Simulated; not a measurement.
Consider the ligand exchange at the Al–O bond: `C[O][Al]([CH3])[F]` + H–F → `[CH3][Al]([F])[F]` + CH₃OH.

Program: an electronic-structure code. Geometries: PBE0-D4/def2-TZVP. ΔE: electronic, gas phase. CCSD(T)/CBS is the MP2 limit (def2-TZVPP, def2-QZVPP) plus CCSD(T) − MP2 in def2-TZVPP, frozen cores. This one scheme is used for every species. Functionals use def2-TZVPP. B3LYP here is the variant with VWN-RPA as its local correlation; programs differ in this. One conformer a species, not always the lowest.

`C[O][Al]([CH3])[F]`:

Cartesian coordinates in Å:
```
C -0.717 2.143 -0.065
O -0.612 0.753 0.052
Al 0.609 -0.389 -0.085
C 0.262 -2.270 0.171
F 2.131 0.143 -0.450
H -1.434 2.400 -0.851
H -1.081 2.571 0.875
H 0.241 2.617 -0.308
H 0.500 -2.837 -0.733
H 0.885 -2.677 0.972
H -0.784 -2.453 0.423
```

H–F:

Cartesian coordinates in Å:
```
F -0.232 -0.305 -0.254
H 0.232 0.305 0.254
```

`[CH3][Al]([F])[F]`:

Z-matrix (Å, degrees):
```
C
Al 1 1.926
H 1 1.091 2 111.8
H 1 1.093 2 110.6 3 120.9
H 1 1.093 2 110.6 3 -120.9
F 2 1.644 1 121.5 3 -179.9
F 2 1.644 1 122.4 3 0.1
```

CH₃OH:

Cartesian coordinates in Å:
```
C -0.279 -0.222 -0.004
O 0.887 0.388 0.501
H -0.597 -0.961 0.732
H -0.101 -0.742 -0.953
H -1.098 0.494 -0.144
H 1.187 1.043 -0.133
```

(1) Is it downhill or uphill in electronic energy at CCSD(T)/CBS, and by how much? (Best estimate.)

(2) What do these levels give: LDA (SPW92), BLYP-D4, r2SCAN-D4, B2PLYP, BLYP, B3LYP, CAM-B3LYP, SCS-MP2/def2-TZVPP, CCSD/def2-TZVPP, MP2/def2-QZVPP, MP2/CBS(def2), CCSD/CBS(def2)? (An estimate is asked.)

Largest T1 diagnostic among the species: 0.012.

Results:

(1) The program gave: Downhill: ΔE = -49.0 kJ/mol.

(2) The program gave: LDA (SPW92) -44.9, BLYP-D4 -49.1, r2SCAN-D4 -50.9, B2PLYP -51.6, BLYP -55.9, B3LYP -54.2, CAM-B3LYP -53.2, SCS-MP2/def2-TZVPP -48.7, CCSD/def2-TZVPP -49.0, MP2/def2-QZVPP -47.7, MP2/CBS(def2) -47.7, CCSD/CBS(def2) -50.3 kJ/mol.

Leaving LDA and LC-ωPBE aside and taking each functional with its dispersion term where it has one, the values, not all of them listed here, spread over 6.2 kJ/mol, from B97M-V to revPBE-D4. LDA lies +7.5 kJ/mol from PBE without D4. The D4 term adds +5.5 kJ/mol with B3LYP and +3.2 kJ/mol with PBE0; it sums over pairs of atoms, weighted by their polarisabilities, and B3LYP, whose exchange is more repulsive, gets the larger term.

Wall-clock times of runs on species here (2 to 11 atoms): revPBE-D4/def2-TZVPP single point (4 runs), 0.15 to 1.4 s each on 2 to 4 threads; PBE0-D4/def2-TZVPP single point (4 runs), 0.15 to 1.9 s each on 2 to 4 threads; LC-wPBE/def2-TZVPP single point, 1.8 s on 4 threads; PBE0-D4/def2-TZVP relaxation (4 runs), 0.76 to 46 s each on 2 to 4 threads; CCSD(T)/def2-TZVPP single point (4 runs), 0.25 s to 1.8 min each on 2 to 4 threads; CCSD(T)/def2-QZVPP single point (2 runs), 0.75 to 87 s each on 2 threads. The processor was Arm Neoverse V2 (where recorded). Some hosts were shared with other jobs. The program was a development build.
